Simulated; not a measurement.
La III, 55 electrons, occupied as [Xe] 5d1. Method: Dirac Kohn-Sham, LDA (Slater exchange, Perdew-Wang correlation), spin-unpolarised, spherical densities, point nucleus; open shells are shared between the two j in proportion to 2j + 1; computed with a radial shooting solver on a logarithmic mesh with Libxc functionals.

Unscreened Slater integrals over Kohn-Sham orbitals (hartree). Large and small components are both included.

\begin{tabular}{lr}
integral & value \\ \hline
F0(5d5/2,5d5/2) & 0.34736 \\
F2(5d5/2,5d5/2) & 0.18240 \\
F4(5d5/2,5d5/2) & 0.12105 \\
F0(5d5/2,5d3/2) & 0.34970 \\
F2(5d5/2,5d3/2) & 0.18355 \\
G2(5d5/2,5d3/2) & 0.18350 \\
G4(5d5/2,5d3/2) & 0.12177 \\
F0(5d5/2,5p3/2) & 0.40013 \\
F2(5d5/2,5p3/2) & 0.19338 \\
G1(5d5/2,5p3/2) & 0.22482 \\
G3(5d5/2,5p3/2) & 0.13916 \\
F0(5d5/2,5p1/2) & 0.40494 \\
G3(5d5/2,5p1/2) & 0.13201 \\
F0(5d3/2,5d3/2) & 0.35210 \\
F2(5d3/2,5d3/2) & 0.18480 \\
F0(5d3/2,5p3/2) & 0.40404 \\
F2(5d3/2,5p3/2) & 0.19680 \\
G1(5d3/2,5p3/2) & 0.23126 \\
G3(5d3/2,5p3/2) & 0.14306 \\
F0(5d3/2,5p1/2) & 0.40904 \\
G1(5d3/2,5p1/2) & 0.21969 \\
F0(5p3/2,5p3/2) & 0.49644 \\
F2(5p3/2,5p3/2) & 0.26765 \\
F0(5p3/2,5p1/2) & 0.50707 \\
G2(5p3/2,5p1/2) & 0.27167 \\
F0(5p1/2,5p1/2) & 0.51867 \\
\end{tabular}

Run time: the calculation behind this took 0.21 s of wall time on one thread of Arm Neoverse N1. The host was shared with other jobs.
